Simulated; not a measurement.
## One elementary step

Start structure (C₂H₈Cl₃Si₂, doublet), relaxed at PBE0-D4/def2-TZVP:

```
atom    x (Å)    y (Å)    z (Å)
  H1   0.8716  -0.6041   0.7173
 Si2  -0.2600  -1.1202  -0.1323
  C3   0.2409  -0.9940  -1.9275
  C4  -1.8048  -0.1427   0.2471
 Si5   1.8337   1.5217   1.5979
 Cl6   0.2967   1.5724   2.9497
 Cl7   1.2158   2.4341  -0.1344
 Cl8   3.4015   2.6029   2.3603
  H9  -0.4463  -2.5482   0.2518
 H10  -0.5470  -1.3838  -2.5770
 H11   0.4257   0.0466  -2.2038
 H12   1.1516  -1.5646  -2.1225
 H13  -1.6633   0.9146   0.0123
 H14  -2.6472  -0.5133  -0.3428
 H15  -2.0690  -0.2216   1.3037
```

The step: SiCl₃ ([Cl][Si]([Cl])[Cl]) + C₂H₈Si (C[SiH2]C) → SiHCl₃ ([Cl][SiH]([Cl])[Cl]) + C₂H₇Si ([CH3][SiH][CH3]); bonds formed: H1–Si5; bonds broken: H1–Si2. Basis: def2-TZVPP and def2-QZVPP; cores frozen in the correlated methods; orbitals are unrestricted. Extrapolation: Hartree–Fock as exp(−7.88 √X), correlation as X^−2.97. Energies below are by CCSD(T) at an estimated basis limit (MP2 extrapolated from triple and quadruple zeta, plus CCSD(T) − MP2 in triple zeta).

(1) What are the electronic barrier and the energy of the step, from the start structure to the end structure? (To be estimated.)

The T1 diagnostic stays at or below 0.012. ⟨S²⟩ of the unrestricted Hartree–Fock references: 0.75 to 0.77 (a pure state has 0.75).

Answers

(1) Computed: Barrier 0.426 eV; step energy 0.031 eV (uphill); reverse barrier, their difference, 0.394 eV. Barrier and step energy count from the start structure, the reverse barrier from the end structure.

The saddle point: One imaginary mode of 664i cm⁻¹.
```json
{"pair": "H1–Si5", "start (Å)": "2.49", "saddle (Å)": "1.64", "end (Å)": "1.47"}
{"pair": "H1–Si2", "start (Å)": "1.51", "saddle (Å)": "1.93", "end (Å)": "3.31"}
```

Zero-point energy (harmonic, PBE0-D4): ZPE is 2.598 eV at the start and 2.490 eV at the saddle, so the barrier goes from 0.426 to 0.317 eV.

Radical steps of this kind take place in plasma deposition and etching.

Labels in which every atom is bracketed show which atoms are joined, not bond orders.

For scale, one of the runs: CCSD(T)/def2-TZVPP, 384 basis functions, launched by `dft run in.yaml --threads 4 --pin off --events-out ev --progress --plain --max-ram 66560MiB --backend cuda --devices 0, --max-vram 37GiB`. Hardware: 4 CPU threads of an AMD EPYC 7R13 and a share of one NVIDIA H100, shared host. Wall time 77 s; peak host memory 1.6 GiB.
